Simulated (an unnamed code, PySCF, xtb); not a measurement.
Gas-phase reaction R1 → P1 + P2, each structure at its B3LYP-D3(BJ)/def2-SVP stationary point, reached from a drawn start (curvature not checked).
P1, SiH4 (SMILES [SiH4]) (charge 0, multiplicity 1):
```tsv
atom	x (Å)	y (Å)	z (Å)
Si	0.0000	0.0000	0.0000
H	-0.8339	-1.2043	-0.2748
H	1.3703	-0.2091	-0.5475
H	0.0815	0.2226	1.4714
H	-0.6179	1.1908	-0.6491
```
P2: H6Si3 (SMILES [SiH3][Si][SiH3]), charge 0, multiplicity 1.
R1: H10Si4 (SMILES [SiH3][SiH]([SiH3])[SiH3]), charge 0, multiplicity 1.

P less R. No zero-point or thermal terms.

Cores are frozen in the correlated methods. CBS(a, b) extrapolates the correlation energy as X⁻³ and adds the Hartree–Fock energy of set b.

Codes used: the unnamed code with Gaussian orbitals; PySCF for the D3/D4 terms; xtb for the GFN methods. No computed number here is a measurement.

The comparison value is 57.00 kcal/mol (MP2/CBS(cc-pV(T+d)Z, cc-pV(Q+d)Z) + ΔCCSD(T)/cc-pV(T+d)Z). It is a level with limits of its own, not the exact answer.

Order these levels by how close they come to the comparison value for the reaction energy, closest first: PBE0-D4/def2-TZVPP, GFN1-xTB, B3LYP-D4/def2-TZVPP, r2SCAN-D3(BJ)/def2-TZVPP, B3LYP-D3(BJ)/def2-TZVPP. Give each level's value less the comparison value.

B3LYP-D3(BJ)/def2-TZVPP (-1.03 kcal/mol), B3LYP-D4/def2-TZVPP (-1.39 kcal/mol), GFN1-xTB (-2.76 kcal/mol), PBE0-D4/def2-TZVPP (4.20 kcal/mol), r2SCAN-D3(BJ)/def2-TZVPP (4.58 kcal/mol)
